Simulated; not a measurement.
Relaxation of [SnBr3]+ (start shape: T-shaped). Method: B3LYP (VWN5)-D3(BJ)/def2-TZVP with def2 ECPs, restricted.

Input:
```yaml
crystal:
  periodic: [false, false, false]
  atoms:
    - { symbol: Sn, position_ang: [-0.6415, 0.0, 0.0] }
    - { symbol: Br, position_ang: [-0.6415, 0.0, 2.5658] }
    - { symbol: Br, position_ang: [-0.6415, 0.0, -2.5658] }
    - { symbol: Br, position_ang: [1.9244, 0.0, 0.0] }
basis:
  gaussian: { orbitals: def2-TZVP }
hamiltonian:
  xc: b3lyp5
  dispersion: d3bj
total_charge: 1
magnetization:
  spin_polarized: false
relax:
  f_tol: 0.004
  max_steps: 150
  escape_saddle: false
```

Output:

```
[...]
integrals: 0.17 GiB planned
1671 factors; their error is unknown
mean field: 1.75 GiB planned
mean field evaluation 1: about -215950.2928 eV, gradient 3.3e1 eV
mean field evaluation 2: about -215888.8986 eV, gradient 1.3e2 eV
mean field evaluation 4: about -215953.5897 eV, gradient 9.3e0 eV
mean field evaluation 8: about -215953.7853 eV, gradient 6.8e-2 eV
mean field evaluation 16: about -215954.8784 eV, gradient 8.3e-4 eV
mean field evaluation 32: about -215942.4942 eV, gradient 4.7e1 eV
mean field -215954.87843452 eV, -7936.1954029945 hartree, gradient 6.4e-5 eV, S^2 0.000000; 4 other end points of the search recorded, 0 dependent functions left out
the calculation of the forces begins
reference -215954.87868725 eV, -7936.1954122821 hartree; 63, 63 occupied and 131, 131 virtual orbitals, 1671 factors
relax step   1: F+E_penalty+E_count = -215955.24617883 eV  Δ(F+E_penalty+E_count) = +0.000e0 eV  max|allowed force component| = 2.735e0 eV/Å  Δτ_max = 0.0000 Å  (105 SCF iters, accepted)
these checks for a lower state are left out or cut short: starts, cluster_reference, orbital_swaps, neighbouring_geometries, increment
integrals: 0.17 GiB planned
1671 factors; their error is unknown
mean field: 1.75 GiB planned
mean field -215955.55315710 eV, -7936.2201985922 hartree, gradient 1.2e-5 eV, S^2 0.000000; 0 other end points of the search recorded, 0 dependent functions left out
the calculation of the forces begins
reference -215955.55340863 eV, -7936.2202078356 hartree; 63, 63 occupied and 131, 131 virtual orbitals, 1671 factors
relax step   2: F+E_penalty+E_count = -215955.92178221 eV  Δ(F+E_penalty+E_count) = -6.756e-1 eV  max|allowed force component| = 8.831e-1 eV/Å  Δτ_max = 0.1953 Å  (39 SCF iters, accepted)
these checks for a lower state are left out or cut short: starts, cluster_reference, orbital_swaps, neighbouring_geometries, increment
integrals: 0.17 GiB planned
1671 factors; their error is unknown
mean field: 1.75 GiB planned
mean field -215956.03977971 eV, -7936.2380816433 hartree, gradient 6.7e-6 eV, S^2 0.000000; 0 other end points of the search recorded, 0 dependent functions left out
the calculation of the forces begins
reference -215956.04003353 eV, -7936.2380909710 hartree; 63, 63 occupied and 131, 131 virtual orbitals, 1671 factors
relax step   3: F+E_penalty+E_count = -215956.40232647 eV  Δ(F+E_penalty+E_count) = -4.805e-1 eV  max|allowed force component| = 5.144e-1 eV/Å  Δτ_max = 0.1949 Å  (38 SCF iters, accepted)
these checks for a lower state are left out or cut short: starts, cluster_reference, orbital_swaps, neighbouring_geometries, increment
integrals: 0.17 GiB planned
1671 factors; their error is unknown
mean field: 1.75 GiB planned
mean field evaluation 64: about -215956.3137 eV, gradient 2.5e-5 eV
mean field -215956.31373099 eV, -7936.2481491669 hartree, gradient 2.5e-5 eV, S^2 0.000000; 0 other end points of the search recorded, 0 dependent functions left out
the calculation of the forces begins
reference -215956.31398600 eV, -7936.2481585386 hartree; 63, 63 occupied and 131, 131 virtual orbitals, 1671 factors
relax step   4: F+E_penalty+E_count = -215956.66980683 eV  Δ(F+E_penalty+E_count) = -2.675e-1 eV  max|allowed force component| = 2.760e-1 eV/Å  Δτ_max = 0.1952 Å  (36 SCF iters, accepted)
these checks for a lower state are left out or cut short: starts, cluster_reference, orbital_swaps, neighbouring_geometries, increment
integrals: 0.17 GiB planned
1671 factors; their error is unknown
mean field: 1.74 GiB planned
mean field -215956.40787727 eV, -7936.2516089788 hartree, gradient 2.2e-5 eV, S^2 0.000000; 0 other end points of the search recorded, 0 dependent functions left out
the calculation of the forces begins
reference -215956.40813161 eV, -7936.2516183258 hartree; 63, 63 occupied and 131, 131 virtual orbitals, 1671 factors
relax step   5: F+E_penalty+E_count = -215956.76184708 eV  Δ(F+E_penalty+E_count) = -9.204e-2 eV  max|allowed force component| = 1.865e-2 eV/Å  Δτ_max = 0.2000 Å  (36 SCF iters, accepted)
these checks for a lower state are left out or cut short: starts, cluster_reference, orbital_swaps, neighbouring_geometries, increment
integrals: 0.17 GiB planned
1671 factors; their error is unknown
mean field: 1.74 GiB planned
mean field -215956.40808676 eV, -7936.2516166776 hartree, gradient 2.1e-5 eV, S^2 0.000000; 0 other end points of the search recorded, 0 dependent functions left out
the calculation of the forces begins
reference -215956.40834106 eV, -7936.2516260229 hartree; 63, 63 occupied and 131, 131 virtual orbitals, 1671 factors
relax step   6: F+E_penalty+E_count = -215956.76212529 eV  Δ(F+E_penalty+E_count) = -2.782e-4 eV  max|allowed force component| = 4.705e-3 eV/Å  Δτ_max = 0.0150 Å  (33 SCF iters, accepted)
these checks for a lower state are left out or cut short: starts, cluster_reference, orbital_swaps, neighbouring_geometries, increment
integrals: 0.17 GiB planned
1671 factors; their error is unknown
mean field: 1.74 GiB planned
mean field -215956.40813308 eV, -7936.2516183796 hartree, gradient 2.0e-5 eV, S^2 0.000000; 0 other end points of the search recorded, 0 dependent functions left out
the calculation of the forces begins
reference -215956.40838739 eV, -7936.2516277254 hartree; 63, 63 occupied and 131, 131 virtual orbitals, 1671 factors
relax step   7: F+E_penalty+E_count = -215956.76214132 eV  Δ(F+E_penalty+E_count) = -1.602e-5 eV  max|allowed force component| = 6.517e-4 eV/Å  Δτ_max = 0.0028 Å  (34 SCF iters, accepted)
integrals: 0.17 GiB planned
1671 factors; their error is unknown
mean field: 1.74 GiB planned
mean field evaluation 96: about -215956.4081 eV, gradient 2.0e-5 eV
mean field -215956.40813308 eV, -7936.2516183797 hartree, gradient 2.0e-5 eV, S^2 0.000000; 1 other end points of the search recorded, 0 dependent functions left out
the calculation of the forces begins
reference -215956.40838739 eV, -7936.2516277254 hartree; 63, 63 occupied and 131, 131 virtual orbitals, 1671 factors
Total energy: -215956.76239563 eV, -7936.2646372883 hartree
Atom 0 at    -0.000120    -0.000000    -0.000000 Å, force    -0.000652     0.000000     0.000000 eV/Å
Atom 1 at    -1.202334     0.000000     2.082761 Å, force     0.000313    -0.000000    -0.000431 eV/Å
Atom 2 at    -1.202334     0.000000    -2.082761 Å, force     0.000313    -0.000000     0.000431 eV/Å
Atom 3 at     2.404688     0.000000     0.000000 Å, force     0.000026    -0.000000    -0.000000 eV/Å
Dipole moment:    -0.000103    -0.000000    -0.000000 e Å
```

Vibrations at the relaxed geometry, end of the output:

```
these checks for a lower state are left out or cut short: stability, starts, cluster_reference, orbital_swaps, neighbouring_geometries, increment
integrals: 0.17 GiB planned
1671 factors; their error is unknown
mean field: 1.75 GiB planned
mean field -215956.40802907 eV, -7936.2516145575 hartree, gradient 2.9e-6 eV, S^2 0.000000; 0 other end points of the search recorded, 0 dependent functions left out
the calculation of the forces begins
reference -215956.40828336 eV, -7936.2516239024 hartree; 63, 63 occupied and 131, 131 virtual orbitals, 1671 factors
Total energy: -215956.76239563 eV, -7936.2646372883 hartree
Atom 0 at    -0.000120     0.000000     0.000000 Å, force    -0.000652    -0.000000     0.000000 eV/Å
Atom 1 at    -1.202334     0.000000     2.082761 Å, force     0.000313     0.000000    -0.000432 eV/Å
Atom 2 at    -1.202334     0.000000    -2.082761 Å, force     0.000313     0.000000     0.000432 eV/Å
Atom 3 at     2.404688     0.000000     0.000000 Å, force     0.000026     0.000000    -0.000000 eV/Å
Dipole moment:    -0.000103    -0.000000     0.000000 e Å
Vibrations: 67.27 67.32 76.80 223.98 313.02 313.07 cm⁻¹, zero-point energy 0.065802 eV
```

Outcome: the intended bonds are there, in a shape that is trigonal planar; minimum. Bonds are judged by distance (1.2 times the sum of covalent radii, 1.32 for bridging hydrogen, 1.5 where pieces are held stiffly; atoms across a flat four-ring of two O, N, S or halogen bridges, and doubly bridged s-block atoms, are not joined).
